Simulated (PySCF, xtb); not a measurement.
One start, two levels: B4Si2, start arrangement: ladder, atoms in the order B-Si-Si-B-B-B.

```xyz
6

B      1.8524    -1.0252     0.1437
Si     1.7522     0.3712    -1.1379
Si    -0.0501     0.6982    -0.6408
B      0.0501    -0.6982     0.6408
B     -1.7522    -0.3712     1.1379
B     -1.8524     1.0252    -0.1437
```
Charge 0, spin multiplicity 1.

With GFN2-xTB in xtb the first stationary point (minimum) lies 728.4 kJ/mol below the start; the atoms rearrange to a network that is planar, 6 bonds (4 B with 2 neighbours, 2 Si with 2 neighbours), SMILES B1=BB=[Si]=[Si]=B1; point group Cs.

Problem. What does PBE0-D3(BJ)/def2-SVP, restricted, density fitting in PySCF 2.14.0 give from the same start?

Solution. A different structure: the first stationary point (minimum) lies 658.3 kJ/mol below the start; the atoms rearrange to a network that is planar, 9 bonds (1 B with 2 neighbours, 2 B with 3 neighbours, 1 B with 4 neighbours, 1 Si with 2 neighbours, 1 Si with 4 neighbours); point group Cs.
Bonds (Å): B1–Si2 1.883, B1–Si3 1.979, B1–B4 1.643, Si2–Si3 2.298, Si3–B4 2.170, Si3–B6 1.911, B4–B5 1.551, B4–B6 1.857, B5–B6 1.497; angles (°): Si2–B1–Si3 73.0, Si2–B1–B4 146.0, Si3–B1–B4 73.0, B1–Si2–Si3 55.4, B1–Si3–Si2 51.6, B1–Si3–B4 46.4, B1–Si3–B6 100.1, Si2–Si3–B4 97.9, Si2–Si3–B6 151.6, B4–Si3–B6 53.7, B1–B4–Si3 60.7, B1–B4–B5 167.8, B1–B4–B6 116.7, Si3–B4–B5 107.2 (the first ones only). The multiplicity was held at 1; other spin states were not compared, and one may lie lower.
PBE0-D3(BJ): Another start of this set ends 103.4 kJ/mol lower at this level (planar, 9 bonds (2 B with 3 neighbours, 2 B with 4 neighbours, 2 Si with 2 neighbours); C2h). Bonds are judged by distance (1.2 times the sum of covalent radii, 1.32 for bridging hydrogen, 1.5 where pieces are held stiffly; atoms across a flat four-ring of two O, N, S or halogen bridges, and doubly bridged s-block atoms, are not joined).
